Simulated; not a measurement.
# Worked example: SiH(CH3)2Br + C2H3F2 → SiH(CH3)2 + C2H3BrF2

Species: SiH(CH3)2Br, singlet; C2H3F2 `[CH2]C(F)F`, doublet; SiH(CH3)2, doublet; C2H3BrF2 `FC(F)CBr`, singlet. A radical takes Br: the energy is the difference in strength between the Si–Br bond broken and the C–Br bond made.

Shapes, held fixed at every level: PBE0-D4/def2-TZVP. Flexible molecules stand in one conformer, not always the lowest. Programs: an electronic-structure code. Electronic energies: no zero-point or thermal term.

At CCSD(T)/def2-TZVPP; 1 Eh = 2625.50 kJ/mol:

```
    species   energy (Eh)
SiH(CH3)2Br  -2942.113401
     C2H3F2   -277.283406
  SiH(CH3)2   -369.291031
   C2H3BrF2  -2850.062297
```

Work out ΔE of the reaction at this level.


1. Products less reactants: (-369.291031) + (-2850.062297) − [(-2942.113401) + (-277.283406)] = 0.043479 Eh = +114.2 kJ/mol.

Other levels give +112.6 (MP2/def2-TZVPP) to +150.8 kJ/mol (HF/def2-TZVPP). No measured value is set beside it here. Open shells run unrestricted. Relativity is left out for Br. Outer-core shells of Br are correlated in most correlated rows, in sets that cover them unevenly.

Time and hardware: 19 timed runs behind this (inputs of 7 to 11 atoms) took 2.5 s to 11 min of wall time each (median 8.5 s), on 2 to 4 threads of various AMD EPYC, Arm Neoverse and Intel Xeon processors (where recorded), plus one NVIDIA H100 GPU for one of the runs. Some hosts and some GPUs were shared, and the program was a development build.
